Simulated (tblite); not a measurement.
Species: C2H8Cl2PSi2 (doublet state).
Atom-mapped SMILES: `[SiH3:1][P:2][Si@H:3]([Cl:4])[CH2:5][CH2:6][Cl:7]` (hydrogens: H8, H9, H10 on Si1; H11 on Si3; H12, H13 on C5; H14, H15 on C6)

Computed with GFN2-xTB (tblite), gas phase: L-BFGS steps from a force-field or distance-geometry start until the largest atomic force falls under 0.01 eV/Å.

Geometry at step 7:
```
atom  x, y, z in Å
Si1     3.0686    0.3882    0.1517
P2      0.9820    0.4236    0.9456
Si3    -0.0595   -1.1132   -0.2847
Cl4     0.4551   -1.0717   -2.2594
C5     -1.9022   -0.5863   -0.2592
C6     -1.9153    0.9239   -0.4056
Cl7    -3.5470    1.6297   -0.3948
H8      3.8075   -0.6397    0.8990
H9      3.5948    1.7295    0.4272
H10     3.1048    0.0906   -1.2857
H11     0.1178   -2.4652    0.2444
H12    -2.3875   -0.8832    0.6692
H13    -2.5009   -1.0466   -1.0469
H14    -1.3689    1.3956    0.4173
H15    -1.4535    1.2328   -1.3456
```

**Question.** Give the atomic forces at this geometry.

**Answer.** 
| atom | Fx (eV/Å) | Fy (eV/Å) | Fz (eV/Å) |
| --- | --- | --- | --- |
| Si1 | 0.071 | 0.014 | -0.037 |
| P2 | 0.126 | -0.079 | 0.052 |
| Si3 | -0.149 | -0.037 | -0.111 |
| Cl4 | 0.028 | -0.086 | 0.121 |
| C5 | -0.126 | 0.150 | 0.037 |
| C6 | 0.049 | 0.026 | -0.015 |
| Cl7 | -0.149 | -0.069 | 0.013 |
| H8 | -0.028 | 0.078 | -0.067 |
| H9 | -0.001 | -0.110 | -0.028 |
| H10 | 0.046 | 0.035 | 0.134 |
| H11 | 0.002 | -0.017 | -0.080 |
| H12 | 0.098 | 0.111 | 0.136 |
| H13 | 0.208 | 0.031 | -0.123 |
| H14 | -0.105 | -0.014 | 0.004 |
| H15 | -0.068 | -0.033 | -0.035 |

The largest, 0.24 eV/Å, acts on H13; the rms over all components is 0.086 eV/Å. The forces sum to zero within rounding, as they must for an isolated molecule in no field.

**Question.** Give the force on H13 in Eh/bohr and in nN.

**Answer.** 0.244 eV/Å ÷ 51.422 = 0.00474 Eh/bohr, and 0.244 eV/Å × 1.602 = 0.39 nN.

**Question.** How far is this geometry from the end of the optimisation?

**Answer.** 0.098 eV above it, and 0.607 Å rms away after alignment. The bonds farthest from their final lengths, with half the difference of the two atoms' forces along the bond (positive lengthens):

```
   bond  now (Å)  final (Å)  force along bond (eV/Å)
 C6–Cl7    1.778      1.790                    +0.07
Si3–Cl4    2.041      2.034                    -0.09
 Si1–H9    1.467      1.461                    -0.07
 Si3–C5    1.917      1.911                    +0.02
 Si1–H8    1.470      1.465                    -0.05
  C5–C6    1.517      1.512                    -0.06
```

The angle farthest from its final value is Si3–C5–C6, 106.3° against 111.8°.

The cost below is that of the whole relaxation. Hardware: Arm Neoverse V1, one thread, on a shared host. Cost: 1.4 s.
